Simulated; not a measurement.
Reactions of BH$_{6}$NSeSi, SMILES `[SiH3]NB[SeH]`.

Program: an electronic-structure code. Geometries: PBE0-D4/def2-TZVP. ΔE: electronic, gas phase. CBS: MP2 limit from def2 TZ/QZ plus the TZ coupled-cluster correction, frozen cores. This one scheme is used for every species. Functionals use def2-TZVPP. def2 core potentials past Kr. For Ge, Se, Te outer-core shells are correlated without core-valence functions, which leaves a few kJ/mol of doubt a bond. Scalar relativity is left out up to krypton. Each species was taken in one conformer, which may not be the lowest. Close contacts that the SMILES don't draw, and that count in the energies: Se···Al 2.74 Å in `[OH][Al]([F])[CH2][SeH]`.

```
                                                                       reaction  ωB97X-V (kJ/mol)  CCSD(T)/CBS(def2) (kJ/mol)
                `[SiH3]NB[SeH]` + `[SiH3]C#CS` → `[SiH3]C#CS[SiH3]` + `NB[SeH]`               -18                         -18
             `[SiH3]NB[SeH]` + `C[SiH2][TeH]` → `C[SiH2][Te][SiH3]` + `NB[SeH]`               -21                         -23
                      `[SiH3]NB[SeH]` + `C[SiH3]` → `[SiH3]C[SeH]` + `BN[SiH3]`               114                         115
                                  `[SiH3]NB[SeH]` + PH₃ → `P[SeH]` + `BN[SiH3]`                49                          51
`[SiH3]NB[SeH]` + `[CH3][Al]([OH])[F]` → `[OH][Al]([F])[CH2][SeH]` + `BN[SiH3]`               110                         110
          `[SiH3]NB[SeH]` + `O[B](F)[GeH3]` → `O[B](F)[GeH2][SiH3]` + `NB[SeH]`                20                          20
                      `[SiH3]NB[SeH]` + `CC(N)S` → `CC(N)([SiH3])S` + `NB[SeH]`                45                          45
                      `[SiH3]NB[SeH]` + `OB(S)Cl` → `[SiH3]OB(S)Cl` + `NB[SeH]`               -41                         -41
                   `[SiH3]NB[SeH]` + `C[SiH2]N` → `C[SiH](N)[SeH]` + `BN[SiH3]`                -9                          -9
                    `[SiH3]NB[SeH]` + `CS[SiH3]` → `CS[SiH2][SeH]` + `BN[SiH3]`                -1                          -3
```

Largest T1 diagnostic: 0.013, for `[SiH3]C#CS`.

Wall times of runs on species here (4 to 14 atoms): PBE0-D4/def2-TZVPP single point (23 runs), 0.65 to 8.1 s each; wB97X-V/def2-TZVPP single point (23 runs), 2 to 15 s each; PBE0-D4/def2-TZVP relaxation (23 runs), 2.5 s to 12 min each; PBE0-D4/def2-TZVP vibrational analysis (17 runs), 8.5 s to 3.2 min each; CCSD(T)/def2-TZVPP single point (23 runs), 1 s to 13 min each. They ran on 2 to 4 threads of various Arm Neoverse and Intel Xeon processors (where recorded). Some hosts were shared, and the program was a development build.
